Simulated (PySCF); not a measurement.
Cost of one run: geometry optimisation, [RuCp(CO)2(H2S)]+, `[O+]#[C-]->[Ru+2]1234(<-[SH2])(<-[C-]#[O+])<-[cH]5[cH]->1[cH]->2[cH-]->3[cH]->45`.

Method: PBE0-D3(BJ)/def2-SVP geometry optimisation, gas phase, def2 core potentials past Kr (PySCF 2.14.0). Work: geometry optimisation from a GFN2-xTB start shaken at random, density fitting. A driver script takes a list of jobs; this job's settings line and coordinates (Å) are shown.

Input:
```
{"job": {"xc": "PBE0", "basis": "def2-SVP", "d3": "d3bj", "grid": 1, "maxiter": 30, "shake": 0.03, "kind": "geom"}, "charge": 1, "multiplicity": 1}
Ru     0.078010     0.113270    -0.459050
C      0.398630    -1.094600     1.309030
C     -1.045090    -0.740220     1.269600
C     -0.991240     0.663500     1.428460
C      0.228410     1.181610     1.449680
C      1.144940     0.114030     1.465340
H      0.831550    -2.094660     1.400950
H     -1.754460    -1.425430     1.339590
H     -2.008880     1.234320     1.649330
H      0.479300     2.218050     1.763750
H      2.193820     0.161790     1.684560
C      1.527120     0.710140    -1.457810
O      2.366350     1.075840    -2.039200
C     -1.113160     1.332850    -1.481970
O     -1.761640     2.015750    -2.039730
S     -0.487650    -1.855250    -1.847490
H     -0.848630    -1.382340    -3.067250
H      0.706300    -2.211720    -2.290050
```

Hardware: one thread of an Arm Neoverse V2, shared host. PySCF's memory limit was set to 2320 MB.

The basis has 210 functions.

Estimate the wall time.

About 10 min. The run took 20 energy-and-gradient evaluations and 162 SCF cycles, 30 s an evaluation on average.

Estimate the peak memory.

About 1.1 GiB. Peak memory is the resident size of the whole Python process, interpreter and libraries included.

The output:
```
step   0  E = -913.26425762  max force = 0.170974
step   1  E = -913.31284379  max force = 0.022764
step   2  E = -913.31740972  max force = 0.007316
step   3  E = -913.31903762  max force = 0.008738
step   4  E = -913.31939434  max force = 0.004478
step   5  E = -913.31952498  max force = 0.001512
step   6  E = -913.31958233  max force = 0.002254
step   7  E = -913.31964885  max force = 0.002228
step   8  E = -913.31969079  max force = 0.001054
step   9  E = -913.31972819  max force = 0.001167
step  10  E = -913.31976222  max force = 0.001527
step  11  E = -913.31980214  max force = 0.001479
step  12  E = -913.31984119  max force = 0.001293
step  13  E = -913.31987171  max force = 0.001027
step  14  E = -913.31988896  max force = 0.001163
step  15  E = -913.31989768  max force = 0.000938
step  16  E = -913.31990065  max force = 0.001020
step  17  E = -913.31990195  max force = 0.000802
step  18  E = -913.31990739  max force = 0.000747
step  19  E = -913.31991452  max force = 0.000410
optimisation converged
```

Energies in Eh; «max force» is the largest Cartesian gradient component in Eh/bohr.

Other jobs ran on the host; a repeat could differ by tens of per cent or more.

The run converged: final energy -913.31991 Eh after 19 steps.
